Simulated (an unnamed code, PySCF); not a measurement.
Reaction R1 → P1 + P2, each structure at its B3LYP-D3(BJ)/def2-SVP stationary point, reached from a drawn start (curvature not checked).
R1: C4H12Si (SMILES C[Si](C)(C)C), charge 0, multiplicity 1.
P1, C3H8Si (SMILES C=[Si](C)C) (charge 0, multiplicity 1):
```xyz
12

Si    -0.1328    -0.2276     0.0251
C      1.7415    -0.1303     0.0516
H      2.0943     0.5129     0.8747
H      2.1778    -1.1318     0.1829
H      2.1297     0.2974    -0.8877
C     -0.9822     1.4319    -0.1930
H     -0.6794     1.9112    -1.1387
H     -2.0755     1.3072    -0.2020
H     -0.7182     2.1237     0.6241
C     -0.9897    -1.6968     0.1843
H     -0.4828    -2.6578     0.3114
H     -2.0827    -1.7400     0.1674
```
P2: CH4 (SMILES C), charge 0, multiplicity 1.

P less R. No zero-point or thermal terms.

Cores are frozen in the correlated methods.

Programs: the unnamed code with Gaussian orbitals; PySCF for the D3/D4 terms. All values are computed, each at the level named.

```json
[
 {"level": "BLYP-D3(BJ)/def2-TZVPP", "reaction energy (kcal/mol)": "45.49"},
 {"level": "B3LYP/def2-TZVPP", "reaction energy (kcal/mol)": "46.06"},
 {"level": "PBE0-D3(BJ)/def2-TZVPP", "reaction energy (kcal/mol)": "53.83"},
 {"level": "PBE0-D4/def2-TZVPP", "reaction energy (kcal/mol)": "53.79"},
 {"level": "wB97X-V/def2-TZVPP", "reaction energy (kcal/mol)": "55.13"},
 {"level": "MP2/cc-pV(D+d)Z", "reaction energy (kcal/mol)": "52.22"},
 {"level": "MP2/cc-pV(Q+d)Z", "reaction energy (kcal/mol)": "53.34"},
 {"level": "SCS-MP2/cc-pV(T+d)Z", "reaction energy (kcal/mol)": "51.73"},
 {"level": "CCSD(T)/cc-pV(T+d)Z", "reaction energy (kcal/mol)": "?"}
]
```

Task: What belongs in the gaps?

Result: 
- CCSD(T)/cc-pV(T+d)Z, reaction energy (kcal/mol): 51.60
